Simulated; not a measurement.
Results of a calculation; reference values are marked as such.
All-electron atom: neutral roentgenium in [Rn] 5f14 6d10 7s1 (a chosen configuration; the ground configuration is not known). Level of theory: scalar-relativistic Kohn-Sham, PBE, spin-polarised, spherical densities, finite nucleus; open shells are filled with parallel spins first (spin-orbit coupling, left out, can overturn this in heavy ions); Fermi nuclear charge, rms radius 6.05 fm (estimated from 0.836 A^(1/3) + 0.57 fm) (a radial shooting solver on a logarithmic mesh with Libxc functionals).

Local quantities along the radius. ELF = 1/(1 + alpha^2) is the electron localisation function; alpha = (tau - tau_W)/tau_unif compares the Pauli kinetic energy density with that of the uniform gas (summed over spins); -r V(r) is the screened charge that the Kohn-Sham potential of spin up presents (atomic units); r v_xc is r times the local exchange-correlation potential of spin up (hartree bohr). tau is taken from the large components.

r (bohr)     ELF    alpha  -r V(r)   r v_xc
0.000616   1.000  0.01253    110.5  -0.1769
0.0008416  1.000  0.01567    110.3  -0.1999
0.00115    1.000  0.02037    110.0  -0.2290
0.001571   0.999  0.02780    109.6  -0.2649
0.002146   0.998  0.04040    109.1  -0.3072
0.002932   0.996  0.06366    108.4  -0.3541
0.004005   0.988   0.1111    107.5  -0.4020
0.005471   0.954   0.2183    106.3  -0.4454
0.007475   0.815   0.4758    104.7  -0.4788
0.01021    0.498    1.004    102.7  -0.5018
0.01406    0.334    1.413    100.0  -0.5321
0.01921    0.498    1.005    96.81  -0.6440
0.02625    0.727   0.6125    92.80  -0.7942
0.03586    0.709   0.6408    87.85  -0.8800
0.04899    0.414    1.190    81.89  -0.8828
0.06692    0.430    1.152    74.94  -0.9920
0.09143    0.690   0.6703    67.05   -1.220
0.1249     0.494    1.011    58.28   -1.216
0.1706     0.403    1.218    49.00   -1.270
0.2331     0.703   0.6507    39.74   -1.533
0.3185     0.428    1.157    30.93   -1.356
0.4351     0.438    1.133    22.97   -1.367
0.5944     0.638   0.7536    15.91   -1.533
0.812      0.450    1.106    10.24   -1.383
1.109      0.510   0.9811    6.231   -1.302
1.516      0.541   0.9211    3.556   -1.218
2.07       0.440    1.128    1.983   -1.090
2.829      0.308    1.501    1.147  -0.8965
3.864      0.118    2.728   0.6671  -0.6213
5.279      0.016    7.942   0.4635  -0.4589
7.212      0.001    43.16   0.2429  -0.2427

On this mesh the ELF has minima near r = 0.014, 0.057, 0.15, 0.37, 0.95 bohr, which separate the shells, and maxima near 0.031 (0.75), 0.091 (0.69), 0.23 (0.70), 0.59 (0.64), 1.3 (0.55).

Timing: the run behind this took 0.49 s on one thread of Arm Neoverse N1. The host was shared with other jobs, which can slow a run.
